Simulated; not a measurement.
Reactions of CH3AlF2, SMILES `F[CH2][AlH][F]`.

Program: an electronic-structure code. Geometries: PBE0-D4/def2-TZVP. ΔE: electronic, gas phase. CCSD(T)/CBS is the MP2 limit (def2-TZVPP, def2-QZVPP) plus CCSD(T) − MP2 in def2-TZVPP, frozen cores. This one scheme is used for every species. Open shells (•) are unrestricted, without spin–orbit coupling. For Ga outer-core shells are correlated without core-valence functions, which leaves a few kJ/mol of doubt a bond. Scalar relativity is left out up to krypton. One conformer a species, not always the lowest.

**Question.** Order these by ΔE at CCSD(T)/CBS, lowest first. (An estimate is asked.)
A. `F[CH2][AlH][F]` + silanol → `[F][AlH][O][SiH3]` + fluoromethane
B. `F[CH2][AlH][F]` → `[F][AlH][F]` + `[CH2]` (triplet)
C. `F[CH2][AlH][F]` + `[NH2][ZnH]` → `[NH2][Zn][AlH][F]` + fluoromethane
D. `F[CH2][AlH][F]` → `[F][AlH2]` + `[CH]F`
E. `F[CH2][AlH][F]` + H₂ → `[F][AlH2]` + fluoromethane
F. `F[CH2][AlH][F]` + `[CH3][GaH][NH2]` → `[CH3][Ga]([NH2])[CH2]F` + `[F][AlH2]`
G. `F[CH2][AlH][F]` → `[F][AlH]`• + `[CH2]F`•
H. `F[CH2][AlH][F]` → `[CH3][Al]([F])[F]`

**Answer.** H (-322.7 kJ/mol), A (-194.8 kJ/mol), C (-63.9 kJ/mol), E (-45.6 kJ/mol), F (-0.1 kJ/mol), B (+162.5 kJ/mol), G (+325.9 kJ/mol), D (+373.1 kJ/mol).

Largest T1 diagnostic: 0.018, for `[CH]F`.

Wall-clock times of runs on species here (2 to 12 atoms): PBE0-D4/def2-TZVPP single point (16 runs), 0.05 to 5.5 s each; PBE0-D4/def2-TZVP vibrational analysis (15 runs), 0.15 s to 2.5 min each. They ran on 2 to 4 threads of various AMD EPYC and Arm Neoverse processors (where recorded). Some hosts were shared, and the program was a development build.
